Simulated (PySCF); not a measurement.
Several compounds and their computed core spectra got separated.

Method used: delta-SCF UKS SCAN, pcX-2 on the ionised atom, pcseg-1 elsewhere, spin-free X2C in PySCF 2.14.0. Geometries: PBE0-D3(BJ)/def2-SVP; isolated species, one conformer each.

Line lists (1s up to Mg, 2p3/2 beyond, nothing for Ge; areas count atoms within a level, one atom standing for each set equivalent by bonding):
1. C 1s: 290.75 (area 1), 291.23 (area 1), 292.38 (area 1), 292.49 (area 1), 292.61 (area 1) eV; N 1s: 405.26 eV
2. B 1s: 187.41 eV; C 1s: 284.42 (area 1), 285.61 (area 2), 286.20 (area 1) eV
3. F 1s: 690.91 eV; Si 2p3/2: 106.64 eV

Structures:
A. `[F][GeH2][GeH2][SiH3]`
B. `[BH3-]C1CCC1`
C. `C#CCCC#N`

Task: Which list belongs to which compound?

Result: 
- 1 = C: no other candidate has this set of levels. C 1s: 290.75 terminal alkyne carbon, 291.23 alkyne carbon, 292.38 propargylic carbon, 292.49 nitrile carbon, 292.61 sp3 carbon next to a nitrile; N 1s: 405.26 nitrile nitrogen.
- 2 = B: no other candidate has this set of levels. B 1s: 187.41 four-coordinate boron; C 1s: 284.42 sp3 carbon bound to boron, 285.61 four-membered-ring carbon (×2), 286.20 four-membered-ring carbon.
- 3 = A: no other candidate has this set of levels. F 1s: 690.91 fluorine bonded to Ge; Si 2p3/2: 106.64 SiH3 silicon.

The 2p values aren't plain energy differences: one relaxed spin-free 2p hole is combined with a matrix within the shell (ground-state 2p orbital-energy differences and spin–orbit coupling). 2p3/2, the mean of its two sublevels, lies a third of the splitting below the shell's mean and 2p1/2 two thirds above it; the statistical areas are 2:1. 1 of these hole states is spin-contaminated (⟨S²⟩ 0.87, against 0.75; counted from 0.85) and less certain.

Run times: 3 timed runs behind this (inputs of 11 to 15 atoms) needed 11 to 44 s of wall time each, on one thread (processor not recorded).
